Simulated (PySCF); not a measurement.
C₄H₂Br₂, SMILES C#C/C(Br)=C\Br. Atoms are numbered in the order given.

```xyz
8

C      2.7960    -0.1592     0.0000
C      1.5897    -0.2877     0.0000
C      0.1871    -0.4629     0.0000
Br    -0.4183    -2.2619     0.0000
C     -0.7370     0.5134     0.0000
Br    -0.2981     2.3225     0.0000
H      3.8637    -0.0373     0.0000
H     -1.8062     0.2975     0.0000
```
Charge 0, spin multiplicity 1.

The structure is a stationary point at PBE0-D3(BJ)/def2-SVP. The structure was generated by enumeration; whether it is a known compound was not checked.

Two levels are set side by side: PBE/pcSseg-1 (PySCF) and B3LYP/pcSseg-1 (PySCF). GIAO shifts against TMS (¹H), TMS (¹³C) at the same level; non-relativistic, no solvent, atoms listed together averaged. Without spin–orbit terms, shifts of atoms bonded to Cl or Br come out too high at both levels. Differences are taken from unrounded values.

```tsv
quantity	B3LYP	PBE	PBE minus B3LYP
δ(¹³C) of C1 (ppm)	99.7	98.9	-0.8
δ(¹³C) of C2 (ppm)	81.6	84.9	3.3
δ(¹³C) of C3 (ppm)	128.7	124.4	-4.3
δ(¹³C) of C5 (ppm)	142.8	137.4	-5.4
δ(¹H) of H7 (ppm)	4.07	4.02	-0.04
δ(¹H) of H8 (ppm)	6.90	6.84	-0.06
```

Rough cost on one machine, each run with all the roots and properties that it gave: B3LYP against PBE within a factor of 2.
